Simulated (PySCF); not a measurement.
Geometries of 2 isomers of C6H7N, from PBE0-D3(BJ)/def2-SVP geometry optimisation, gas phase (PySCF). One conformer each, no zero-point energy, no frequencies.

Question: Which is lower in electronic energy at this level?
A.
```xyz
14
angstrom
C     -2.619    0.657    0.530
C     -1.677   -0.097    0.641
C     -0.523   -0.979    0.749
C      0.504   -0.764   -0.366
C      1.100    0.646   -0.377
C      1.848    0.948    0.838
N      2.429    1.160    1.817
H     -3.461    1.319    0.448
H     -0.863   -2.028    0.733
H     -0.042   -0.827    1.731
H      1.310   -1.506   -0.258
H      0.030   -0.941   -1.344
H      1.774    0.773   -1.238
H      0.297    1.394   -0.481
```
B.
```xyz
14
angstrom
C      2.256   -0.360    0.366
C      1.090   -0.405   -0.576
C     -0.146   -0.117   -0.269
C     -1.396    0.173    0.049
C     -2.396   -0.839    0.550
C     -1.844    1.531   -0.089
N     -2.240    2.617   -0.187
H      2.741   -1.348    0.427
H      1.949   -0.057    1.375
H      3.014    0.351    0.002
H      1.294   -0.699   -1.615
H     -2.763   -0.557    1.549
H     -1.936   -1.834    0.609
H     -3.266   -0.888   -0.123
```

Answer: B. That is `CC=C=C(C)C#N`, 8.2 kcal/mol below the other.

```tsv
SMILES	atoms numbered as above	E (Eh)	relative (kcal/mol)	relative (kJ/mol)	dipole (D)
CC=C=C(C)C#N	[CH3:1][CH:2]=[C:3]=[C:4]([CH3:5])[C:6]#[N:7]	-286.98188	0.0	0.0	4.54
C#CCCCC#N	[CH:1]#[C:2][CH2:3][CH2:4][CH2:5][C:6]#[N:7]	-286.96881	8.2	34.3	3.70
```

As drawn, the lower has cumulated double bonds and a C=C bond outside aromatic rings, which the higher lacks; the higher has a C≡C bond, which the lower lacks.

Time and hardware: of two timed runs behind this (PBE0-D3(BJ)/def2-SVP geometry optimisation; inputs of 14 atoms), the shorter took 26 s of wall time and the longer 53 s, on one thread of Arm Neoverse V2 (where recorded). Some hosts were shared with other jobs, which can slow a run.
